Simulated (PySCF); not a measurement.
Compound: C3H9BO.
Cartesian coordinates in Å at the PBE0-D3(BJ)/def2-SVP level; atoms count from 1:
```xyz
14
C3H9BO angstrom
B      2.1521   -0.6214   -0.1773
O      0.8712   -0.7532    0.1859
C     -0.1283    0.2191   -0.1099
C     -0.6491    0.7821    1.1974
C     -1.2076   -0.4446   -0.9417
H      2.5178    0.3603   -0.7953
H      2.9073   -1.5126    0.1356
H      0.3429    1.0292   -0.6969
H      0.1618    1.2592    1.7672
H     -1.4305    1.5337    1.0115
H     -1.0772   -0.0218    1.8156
H     -1.6627   -1.2773   -0.3837
H     -0.7882   -0.8457   -1.8759
H     -1.9975    0.2768   -1.1979
```

Computed with PySCF 2.14.0, PBE0-D3(BJ)/def2-SVP geometry optimisation, gas phase.

Masses are those of the commonest isotopes; rigid-rotor values at the optimised geometry. The values belong to one conformer with, in the numbering `[BH2:1][O:2][CH:3]([CH3:4])[CH3:5]`, H–B1–O2–C3 0° and 180°, B1–O2–C3–C4 -116°.

(1) What are A, B and C (GHz)?

(2) What kind of rotor is it?

(3) What does the inertial defect say?

(4) Give the other two planar moments, Paa and Pbb, and the rms extents of the mass along the axes.

(5) Where do the levels up to J = 3 lie, in MHz?

(6) Which types of transition are allowed, and where do some lines up to J = 4 fall?

Answers

(1) Ia = 66.16, Ib = 129.09, Ic = 172.04 u·Å²; 505379 MHz·u·Å²/I gives 7639, 3915 and 2938 MHz, that is A = 7.6389, B = 3.9148, C = 2.9375 GHz.

(2) An asymmetric top: κ = (2 × 3915 − 7639 − 2938)/(7639 − 2938) = -0.58.

(3) Not planar: Δ = Ic − Ia − Ib = -23.21 u·Å². For a rigid frame Δ = −2 Σ m c², so Σ m c² = 11.61 u·Å² lies off the ab plane: 7.35 from hydrogen and 4.25 from heavier atoms. The atom farthest from that plane is 1.40 Å away.

(4) Paa = Σ m a² = (Ib + Ic − Ia)/2 = 117.49 and Pbb = Σ m b² = (Ia + Ic − Ib)/2 = 54.55 u·Å². With the mass M = 72.07 u, the rms extents √(P/M) along a, b and c are 1.28, 0.87, 0.40 Å.

(5) Above 0(0,0):
J = 1: 1(0,1) 6852, 1(1,1) 10576, 1(1,0) 11554
J = 2: 2(0,2) 20389, 2(1,2) 23304, 2(1,1) 26236, 2(2,1) 37408, 2(2,0) 37576
J = 3: 3(0,3) 40303, 3(1,3) 42298, 3(1,2) 48143, 3(2,2) 57965, 3(2,1) 58776, 3(3,1) 79127, 3(3,0) 79145
The levels of one J sum to (2J + 1)J(J + 1)(A + B + C)/3.

(6) The dipole components are |μa| = 1.80 D, |μb| = 0.03 D, |μc| = 0.71 D. Intensities carry the squares of the components, which stand as 1.00 : 0.00 : 0.16 (a : b : c). Some of the stronger lines:

```tsv
type	branch	J(Ka,Kc)	MHz	lower level (cm⁻¹)
c	Q	1(1,1) ← 1(0,1)	3724	0.229
a	Q	4(1,3) ← 4(1,4)	9646	2.250
a	R	2(0,2) ← 1(0,1)	13536	0.229
a	R	3(1,3) ← 2(1,2)	18994	0.777
c	Q	4(3,2) ← 4(2,2)	19323	2.919
c	Q	3(3,1) ← 3(2,1)	20350	1.961
a	R	3(2,2) ← 2(2,1)	20557	1.248
a	R	4(1,4) ← 3(1,3)	25166	1.411
c	R	2(2,1) ← 1(1,1)	26832	0.353
c	Q	4(4,1) ← 4(3,1)	29108	3.568
c	R	4(1,3) ← 3(0,3)	36807	1.344
c	R	4(2,2) ← 3(1,2)	39358	1.606
c	R	4(4,0) ← 3(3,0)	56916	2.640
c	R	4(4,1) ← 3(3,1)	56933	2.639
```

Not checked by PBE0-D3(BJ)/def2-SVP frequencies. Constants of a rigid frame at the computed geometry: no zero-point averaging, no centrifugal distortion. A rigid rotor knows nothing of internal rotation, which can split or shift real lines. Quadrupole hyperfine structure (11B) is left out.

Timing: the PBE0-D3(BJ)/def2-SVP geometry optimisation behind this (14 atoms in its input) needed 41 s of wall time on one thread of Arm Neoverse V1, with a peak memory of 0.49 GiB. The host was shared with other jobs.
